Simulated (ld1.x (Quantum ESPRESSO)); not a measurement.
radium (Ra): PAW pseudisation with PBE, scalar-relativistic reference atom.

radium (Ra), PAW, made with ld1.x (Quantum ESPRESSO) 7.5 (PBE, scalar-relativistic). Core [Rn], reference 6d0 7s1 7p0 (charge +1). Waves: 7s (bound): rcut 2.35, rcutus 3.30 bohr; 7s channel at 0.05 Ry: rcut 2.35, rcutus 3.30 bohr; 7p (bound, empty): rcut 2.70, rcutus 3.60 bohr; 7p channel at 0.05 Ry: rcut 2.70, rcutus 3.60 bohr; 6d (bound, empty): rcut 3.65, rcutus 3.95 bohr; 6d channel at 0.85 Ry: rcut 3.65, rcutus 3.95 bohr. Local part: all-electron potential smoothed inside 3.10 bohr (lloc = -1). Core correction: Bessel-smoothed model core, default radius (core density twice the valence density). Augmentation charge: PSQ, radius 2.30 bohr.

All-electron outer shells of the reference configuration (PBE, scalar-relativistic, ld1.x):

```
shell  level (eV)  outermost node (bohr)  outermost maximum (bohr)
   6p      -22.20                   0.98                      1.84
   7s       -7.71                   1.98                      3.80
   6d       -6.12                   1.22                      2.82
   7p       -4.66                   2.51                      5.07
```

Q: Is a potential produced?

A: No. ld1.x (Quantum ESPRESSO) 7.5 stopped with "find_q: problem finding q": no Bessel wave vectors were found for the pseudised augmentation function at its matching radius.

Run time: the calculation behind this lasted 0.17 s of wall time on one thread (processor not recorded).
